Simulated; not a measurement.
Reactions of C2H6GeSe, SMILES `C=C[Se][GeH3]`.

Program: an electronic-structure code. Geometries: PBE0-D4/def2-TZVP. ΔE: electronic, gas phase. CCSD(T)/CBS is the MP2 limit (def2-TZVPP, def2-QZVPP) plus CCSD(T) − MP2 in def2-TZVPP, frozen cores. This one scheme is used for every species. DFT in def2-TZVPP. For Ge, Se outer-core shells are correlated without core-valence functions, which leaves a few kJ/mol of doubt a bond. Scalar relativity is left out up to krypton. Each species was taken in one conformer, which may not be the lowest.

```csv
reaction,r2SCAN-D4 (kJ/mol),HF/CBS(def2) (kJ/mol),ωB97X-V (kJ/mol)
`C=C[Se][GeH3]` + `C[SiH3]` → `C=C[Se][SiH2]C` + GeH₄,-10,4,-7
`C=C[Se][GeH3]` + `B[S][GeH3]` → `B[Se]C=C` + `[GeH3][S][GeH3]`,2,5,4
`C=C[Se][GeH3]` + propene → `C=CC[Se]C=C` + GeH₄,89,107,89
`C=C[Se][GeH3]` + `N[Si](N)(O)[SiH3]` → `[SiH3][Se][GeH3]` + `C=C[Si](N)(N)O`,-116,-135,-117
`C=C[Se][GeH3]` + `C[SiH2]C(F)(F)F` → `C=C[Se][SiH2]C` + `F[C](F)(F)[GeH3]`,6,19,9
```

(1) Give the CCSD(T)/CBS values in the same order. (An estimate is asked.)

Largest T1 diagnostic: 0.014, for `B[S][GeH3]`.

Answers

(1) The calculation gave: -9, 0, 89, -123, 6 kJ/mol.

Wall-clock times of runs on species here: PBE0-D4/def2-TZVP vibrational analysis (10 runs), 17 s to 3.2 min each. They ran on 2 to 4 threads of various Arm Neoverse and Intel Xeon processors (where recorded). Some shared hosts; development build.
